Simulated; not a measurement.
Program: an electronic-structure code.

Input:

```yaml
crystal:
  periodic: [false, false, false]
  atoms:
    - { symbol: Al, position_ang: [-0.197, -0.0461, -0.1665] }
    - { symbol: H, position_ang: [1.0492, -1.6136, -0.1726] }
    - { symbol: "N", position_ang: [-1.6236, -0.5797, -1.0576] }
    - { symbol: "N", position_ang: [0.8082, 1.377, -0.5013] }
    - { symbol: H, position_ang: [0.2898, -0.0726, 1.9031] }
    - { symbol: F, position_ang: [-0.9019, -0.0452, 1.8244] }
    - { symbol: H, position_ang: [1.2346, -1.014, 0.5804] }
    - { symbol: F, position_ang: [1.409, -0.3209, 1.5593] }
    - { symbol: H, position_ang: [-2.328, -1.2322, -0.7461] }
    - { symbol: H, position_ang: [-1.8765, -0.2498, -1.9761] }
    - { symbol: H, position_ang: [0.6838, 1.9199, -1.3419] }
    - { symbol: H, position_ang: [1.4524, 1.8773, 0.0947] }
magnetization:
  spin_polarized: true
basis:
  gaussian: { orbitals: STO-3G }
hamiltonian:
  xc: hf
md:
  timestep: -0.5
  n_steps: 25
  ensemble: nve
  temperature: 1000.0
  initial_velocities: maxwell_boltzmann
  seed: 144691
```

Launched with:

```bash
$ dft run input.yaml --threads 1 --pin off --max-ram 2048MiB --backend cpu --events-out ev --progress --plain --runs-dir out
```

Q: What happens when this is run?

A: The program refused the input.

```
Error: invalid value for `md.timestep`: must be finite and > 0; got -0.5 fs
```

The run behind this (12 atoms in its input) lasted 0.07 s of wall time on one thread of Intel Xeon at 2.5 GHz (Skylake/Cascade Lake). The host was shared, and the program was a development build.
